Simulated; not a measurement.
## A barrier at the coupled-cluster level

Start structure (CH$_{5}$FOSSi, singlet), relaxed at PBE0-D4/def2-TZVP:

H1  (-0.047, 1.014, -1.575)
O2  (-0.124, 0.097, -1.217)
C3  (0.017, 0.085, 0.087)
Si4  (-0.116, -1.662, 0.840)
S5  (0.286, 1.406, 1.029)
H6  (0.259, 2.602, -0.616)
F7  (0.170, 2.718, -1.570)
H8  (0.024, -1.551, 2.307)
H9  (0.969, -2.488, 0.254)
H10  (-1.437, -2.220, 0.461)
(Å)

The step: CH₄OSSi ([OH][C]([SiH3])[S]) + HF → CH₄OSSi ([O][C]([SiH3])[SH]) + HF; bonds formed: H1–F7, S5–H6; bonds broken: H1–O2, H6–F7. Basis: def2-TZVPP and def2-QZVPP; cores frozen in the correlated methods. Extrapolation: Hartree–Fock as exp(−7.88 √X), correlation as X^−2.97. Energies below are by CCSD(T) at an estimated basis limit (MP2 extrapolated from triple and quadruple zeta, plus CCSD(T) − MP2 in triple zeta).

(1) What are the electronic barrier and the energy of the step, from the start structure to the end structure? (An estimate is asked for; the value comes from the calculation.)

T1 diagnostic: at most 0.019.

## Answers

(1) The calculation gives: Barrier 52.3 kJ/mol; step energy -0.4 kJ/mol (downhill); reverse barrier, their difference, 52.7 kJ/mol. Barrier and step energy count from the start structure, the reverse barrier from the end structure.

The saddle point: One imaginary mode of 1222i cm⁻¹.
| pair | start (Å) | saddle (Å) | end (Å) |
| --- | --- | --- | --- |
| H1–F7 | 1.72 | 1.19 | 0.95 |
| S5–H6 | 2.03 | 1.53 | 1.35 |
| H1–O2 | 0.99 | 1.16 | 1.62 |
| H6–F7 | 0.96 | 1.28 | 2.10 |

Zero-point energy (harmonic, PBE0-D4): ZPE is 154.8 kJ/mol at the start and 139.0 kJ/mol at the saddle, so the barrier goes from 52.3 to 36.6 kJ/mol.

Labels in which every atom is bracketed show which atoms are joined, not bond orders.

For scale, one of the runs: CCSD(T)/def2-TZVPP, 247 basis functions, launched by `dft run in.yaml --threads 4 --pin off --events-out ev --progress --plain --max-ram 9574MiB`. Hardware: 4 CPU threads of an Intel Xeon, shared host. Wall time 3.4 min; peak host memory 5.1 GiB.
